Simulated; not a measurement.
Reaction (redistribution): `B[AsH2]` + `OB(F)CF` → `FB[AsH2]` + `CB(O)F`

Calculated with an electronic-structure code (gas phase, PBE0-D4/def2-TZVP geometries, no zero-point term in ΔE). CCSD(T)/CBS adds triple-zeta CCSD(T) − MP2 to the extrapolated MP2 energy (def2 sets, frozen cores). Functionals use def2-TZVPP. For As outer-core shells are correlated without core-valence functions, which leaves a few kJ/mol of doubt a bond. Scalar relativity is left out up to krypton. Each species was taken in one conformer, which may not be the lowest.

| species | B97M-V energy (Eh) |
| --- | --- |
| `B[AsH2]` | -2262.70037 |
| `OB(F)CF` | -339.85272 |
| `FB[AsH2]` | -2362.02421 |
| `CB(O)F` | -240.62024 |

Task: Work out ΔE.

Result: ΔE = (-2362.02421) + (-240.62024) − (-2262.70037) − (-339.85272) = -0.09136 Eh = -239.9 kJ/mol. CCSD(T)/CBS gives -237.2 kJ/mol.

Largest T1 diagnostic among the species: 0.014.

At CCSD(T), def2-SVP lies −6.5 kJ/mol from the extrapolated value and def2-TZVPP −0.1 kJ/mol. Leaving LDA and LC-ωPBE aside and taking each functional with its dispersion term where it has one, the values, not all of them listed here, spread over 9.9 kJ/mol, from PBE-QIDH to revPBE-D4. LDA lies −4.4 kJ/mol from PBE without D4. In def2-TZVPP, CCSD(T) changes the Hartree–Fock value by −5.8 kJ/mol (the triples alone add −0.5 kJ/mol) and MP2 changes it by −14.6 kJ/mol.

Wall times of runs on species here (6 to 8 atoms): revPBE-D4/def2-TZVPP single point (4 runs), 1.1 to 2.7 s each; PBE0-D4/def2-TZVP vibrational analysis (4 runs), 31 s to 2.2 min each. They ran on 2 threads of AMD EPYC 9R45 or Arm Neoverse V2 (where recorded). Some hosts were shared, so the times are rough. The program was a development build.
